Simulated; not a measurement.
Consider the cleavage of the Si–Al bond: `[AlH2][S][AlH][SiH3]` + `OBCO` → `OCBO[SiH3]` + `[AlH2][S][AlH2]`.

Gas-phase electronic energies from the program, PBE0-D4/def2-TZVP geometries. CCSD(T)/CBS is the MP2 limit (def2-TZVPP, def2-QZVPP) plus CCSD(T) − MP2 in def2-TZVPP, frozen cores. Functionals use def2-TZVPP. B3LYP here is the variant with VWN-RPA as its local correlation; programs differ in this. Each species was taken in one conformer, which may not be the lowest. Close contacts that the SMILES don't draw, and that count in the energies: H···Al 2.01 Å in `[AlH2][S][AlH][SiH3]`.

`[AlH2][S][AlH][SiH3]`:

Z-matrix (Å, degrees):
```
Al
Al 1 3.091
Si 1 2.969 2 47.9
S 1 2.237 2 44.1 3 156.6
H 1 1.589 2 90.5 3 -76.2
H 1 1.581 2 143.4 3 82.3
H 2 1.578 1 165.9 3 139.8
H 3 1.490 1 131.6 2 104.8
H 3 1.485 1 106.9 2 -118.5
H 3 1.536 1 38.4 2 149.3
```

`OBCO`:

```xyz
9

O     0.935   -0.826   -0.911
B    -0.289   -0.638   -0.359
C    -0.456    0.596    0.583
O     0.695    1.394    0.763
H     1.002   -1.592   -1.483
H    -1.193   -1.394   -0.594
H    -1.282    1.216    0.197
H    -0.817    0.238    1.561
H     1.405    1.006    0.243
```

`OCBO[SiH3]`:

Cartesian coordinates in Å:
```
O 2.716 0.450 -0.568
C 1.349 0.544 -0.922
B 0.426 -0.064 0.192
O -0.911 -0.051 -0.018
Si -2.183 -0.585 0.894
H 3.243 0.832 -1.273
H 1.037 1.589 -1.088
H 1.132 0.020 -1.868
H 0.874 -0.530 1.207
H -1.695 -1.154 2.176
H -3.080 0.567 1.153
H -2.908 -1.619 0.116
```

`[AlH2][S][AlH2]`:

Z-matrix (Å, degrees):
```
Al
S 1 2.183
H 1 1.580 2 116.2
H 1 1.581 2 120.5 3 180.0
Al 2 2.183 1 101.4 3 180.0
H 5 1.580 2 120.5 1 -0.2
H 5 1.580 2 116.2 1 179.8
```

| level | ΔE (kJ/mol) | difference from CCSD(T)/CBS |
| --- | --- | --- |
| B3LYP-D4 | -65.2 | -4.3 |
| B2PLYP | -73.5 | -12.6 |
| PBE0 | -38.5 | 22.4 |
| HF/def2-TZVPP | -116.4 | -55.5 |
| MP2/def2-TZVPP | -68.7 | -7.8 |
| CCSD/def2-TZVPP | -69.6 | -8.7 |
| MP2/def2-QZVPP | -69.4 | -8.5 |
| HF/CBS(def2) | -119.1 | -58.2 |
| MP2/CBS(def2) | -68.3 | -7.4 |
| CCSD/CBS(def2) | -69.2 | -8.3 |
| CCSD(T)/CBS | -60.9 | 0 |

Largest T1 diagnostic among the species: 0.013.

In def2-TZVPP, CCSD(T) changes the Hartree–Fock value by +55.1 kJ/mol (the triples alone add +8.3 kJ/mol) and MP2 changes it by +47.6 kJ/mol. The D4 term adds +8.4 kJ/mol with B3LYP and +4.3 kJ/mol with PBE0; it sums over pairs of atoms, weighted by their polarisabilities, and B3LYP, whose exchange is more repulsive, gets the larger term. From PBE to PBE0 (25 % exact exchange), in def2-TZVPP and without D4, ΔE moves by −9.5 kJ/mol.

CCSD(T)/CBS has its own doubt, a few kJ/mol and more with outer-core shells, so smaller differences from it don't rank the levels.

Wall-clock times of runs on species here (7 to 12 atoms): PBE0-D4/def2-TZVPP single point (4 runs), 1.9 to 8.5 s each on 2 to 4 threads; B3LYP-D4/def2-TZVPP single point (4 runs), 2.6 to 13 s each on 2 to 4 threads; MP2/def2-QZVPP single point (4 runs), 11 to 48 s each on 2 to 4 threads; PBE0-D4/def2-TZVP relaxation (4 runs), 21 s to 2.3 min each on 2 to 4 threads; PBE0-D4/def2-TZVP vibrational analysis (3 runs), 63 s to 4.4 min each on 2 threads; CCSD(T)/def2-TZVPP single point (4 runs), 18 s to 10 min each on 2 to 4 threads. They ran on Arm Neoverse V1 or Arm Neoverse V2. The hosts were shared, so the times are rough. The program was a development build.
